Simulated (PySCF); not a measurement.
Isomers C₆H₉ClOSi₂:

A. `[SiH2]([C@H]1[C@H](C#CC(C)=O)[SiH2]1)Cl`
B. SMILES C(=C1\C([SiH2]O[SiH3])=CC=C1)/Cl
C. `InChI=1S/C6H9ClOSi2/c7-4-6-5(8-9)2-1-3-10-6/h1-4H,10H2,9H3/b6-4+`
D. `O1C([SiH2][Si@H](C=C)Cl)=CC=C1`

Spectrum 1. 13C{1H} NMR (computed): δ 153.2 (CH), 150.3 (C), 146.5 (CH), 143.3 (CH2), 131.0 (CH), 117.7 (CH).

Spectrum 2. 13C{1H} NMR (computed): δ 186.7 (C), 106.6 (C), 84.3 (C), 36.0 (CH3), 9.5 (CH), 1.5 (CH).

Spectrum 3. 13C{1H} NMR (computed): δ 157.3 (C), 150.8 (CH), 147.5 (CH), 140.7 (CH), 135.2 (C), 131.6 (CH).

Spectrum 4. 13C{1H} NMR (computed): δ 160.7 (C), 151.4 (CH), 144.6 (CH), 131.5 (C), 119.8 (CH), 118.1 (CH).

PySCF 2.14.0 with density-fitted response routines calculation with GFN2-xTB geometry and PBE0/pcSseg-1 with gauge-including orbitals; no relativistic terms, equivalent nuclei averaged, one computed conformer, isolated molecule.

Referencing at the same level of theory: 13C (σ = 186.93 ppm) against TMS. Shifts are as computed. Against solution values, carbons near 30 ppm lie about +3 ppm off and those near 130 ppm about +5 ppm; carbons on Cl a further +6 ppm. Of 1309 compounds with measured shifts, 239 miss one by over three times the rms of a fit or turn the order of signals round; such compounds aren't used in these exercises. Carbons bonded to Cl come out too deshielded.

Question: Match each spectrum to its structure.

Answer: 1–D, 2–A, 3–B, 4–C.

- Spectrum 1 (D): 6 13C signals; δC 146.5 is an alkene CH; δC 143.3 is a terminal =CH2 carbon.
- Spectrum 2 (A): 6 13C signals; δC 84.3 is an alkyne carbon; δC 36.0 is a methyl carbon α to a carbonyl.
- Spectrum 3 (B): 6 13C signals; δC 157.3 is a fully substituted alkene carbon; δC 150.8 is an alkene CH.
- Spectrum 4 (C): 6 13C signals; δC 160.7 is an alkene carbon bearing oxygen; δC 151.4 is an alkene CH.

Time and hardware: 4 timed runs behind this (PBE0/pcSseg-1 NMR shielding; inputs of 19 atoms) took 72 s to 2.1 min of wall time each, on one thread of Arm Neoverse N1 or Arm Neoverse V1. The hosts were shared, so the times are rough.
